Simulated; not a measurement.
All-electron atom: Bh3+ in [Rn] 5f14 6d4. All-electron calculation, Dirac Kohn-Sham, PBE, spin-unpolarised, spherical densities, finite nucleus; open shells fill j = l - 1/2 first; Fermi nuclear charge, rms radius 5.97 fm (estimated from 0.836 A^(1/3) + 0.57 fm). Program: a radial shooting solver on a logarithmic mesh with Libxc functionals.

Spin-orbit splittings of the eigenvalues, e(l+1/2) - e(l-1/2), with zeta = 2 splitting/(2l+1) and mean radii in bohr:

shell  occ.  splitting (eV)  zeta (eV)  <r> j=l-1/2  <r> j=l+1/2
2p        6            8390       5594      0.03454      0.04705
3p        6            2007       1338       0.1074       0.1297
3d       10           362.3      144.9       0.1108       0.1171
4p        6           561.0      374.0       0.2446       0.2859
4d       10           94.87      37.95       0.2780       0.2894
4f       14           27.35      7.813       0.2696       0.2749
5p        6           154.2      102.8       0.5080       0.5919
5d       10           22.33      8.934       0.6345       0.6613
5f       14           4.088      1.168       0.8207       0.8426
6p        6           27.82      18.54        1.145        1.390
6d        4           2.099     0.8397        1.859        1.964
7p        0           4.007      2.671        2.875        3.372

Run time: the calculation behind this took 0.29 s on one thread (processor not recorded).
